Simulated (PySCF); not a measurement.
Species: C₄H₉FGe.
SMILES with atom numbers: `[CH3:1][C@@H:2]1[GeH2:3][CH2:4][C@@H:5]1[F:6]` (hydrogens: H7, H8, H9 on C1; H10 on C2; H11, H12 on Ge3; H13, H14 on C4; H15 on C5)

Level of theory: PBE0-D3(BJ)/def2-SVP geometry optimisation, gas phase in PySCF 2.14.0.

Give the optimised bond lengths and angles.

```json
{"bond": "C1–C2", "length (Å)": "1.512", "order": "single"}
{"bond": "C2–Ge3", "length (Å)": "1.994", "order": "single"}
{"bond": "Ge3–C4", "length (Å)": "1.983", "order": "single"}
{"bond": "C4–C5", "length (Å)": "1.534", "order": "single"}
{"bond": "C5–F6", "length (Å)": "1.387", "order": "single"}
{"bond": "C2–C5", "length (Å)": "1.540", "order": "single"}
{"bond": "C1–H7, C1–H8, C1–H9", "length (Å)": "1.101", "order": "single"}
{"bond": "C2–H10", "length (Å)": "1.104", "order": "single"}
{"bond": "Ge3–H11", "length (Å)": "1.537", "order": "single"}
{"bond": "Ge3–H12", "length (Å)": "1.541", "order": "single"}
{"bond": "C4–H13", "length (Å)": "1.100", "order": "single"}
{"bond": "C4–H14", "length (Å)": "1.098", "order": "single"}
{"bond": "C5–H15", "length (Å)": "1.106", "order": "single"}
```

Bonds in one row agree within 0.01 Å and their mean is given. Orders are formal, as drawn. A selection of angles:
```json
{"angle": "C2–C1–H7", "degrees": "111.5"}
{"angle": "H7–C1–H8", "degrees": "107.5"}
{"angle": "C1–C2–Ge3", "degrees": "125.8"}
{"angle": "C1–C2–C5", "degrees": "117.2"}
{"angle": "C1–C2–H10", "degrees": "111.0"}
{"angle": "Ge3–C2–C5", "degrees": "87.1"}
{"angle": "Ge3–C2–H10", "degrees": "105.1"}
{"angle": "C5–C2–H10", "degrees": "107.5"}
{"angle": "C2–Ge3–C4", "degrees": "73.9"}
{"angle": "C2–Ge3–H11", "degrees": "115.9"}
{"angle": "C2–Ge3–H12", "degrees": "118.9"}
{"angle": "C4–Ge3–H11", "degrees": "115.4"}
{"angle": "C4–Ge3–H12", "degrees": "118.8"}
{"angle": "H11–Ge3–H12", "degrees": "110.1"}
{"angle": "Ge3–C4–C5", "degrees": "87.6"}
{"angle": "Ge3–C4–H13", "degrees": "110.6"}
{"angle": "Ge3–C4–H14", "degrees": "121.9"}
{"angle": "C5–C4–H13", "degrees": "111.5"}
{"angle": "C5–C4–H14", "degrees": "114.0"}
{"angle": "H13–C4–H14", "degrees": "109.5"}
{"angle": "C4–C5–F6", "degrees": "108.0"}
{"angle": "C4–C5–H15", "degrees": "116.2"}
{"angle": "F6–C5–H15", "degrees": "106.6"}
{"angle": "C2–C5–C4", "degrees": "102.1"}
{"angle": "C2–C5–F6", "degrees": "108.3"}
{"angle": "C2–C5–H15", "degrees": "115.4"}
```

Dihedral angles: C1–C2–Ge3–C4 -142° (anticlinal); C2–Ge3–C4–C5 20° (synperiplanar); Ge3–C4–C5–F6 88° (synclinal); C1–C2–C5–C4 155° (antiperiplanar).

Ge3 (germanium bonded to 2 C and 2 H) has angles from 73.9° to 118.9°. Of the pairs four or more bonds apart, F6···H9 is among the closest relative to their van der Waals radii: 2.52 Å, 95 % of the sum of Bondi's values. The 4-membered ring C2–Ge3–C4–C5 has internal angles of 73.9° to 102.1°; it is puckered, 0.17 Å rms from its mean plane, widest ring torsion 26°. The 3 C–C bonds span 1.512 Å (C1–C2, drawn single) to 1.540 Å (C2–C5, drawn single), a spread of 0.028 Å.

Point group: C1 (no symmetry element, even within 0.4 Å). No PBE0-D3(BJ)/def2-SVP frequencies stand behind this structure, so it isn't proved a minimum. The numbers are those of one conformer.

The run took about 2.1 min of CPU time (one thread, shared machine). This is the geometry optimisation.
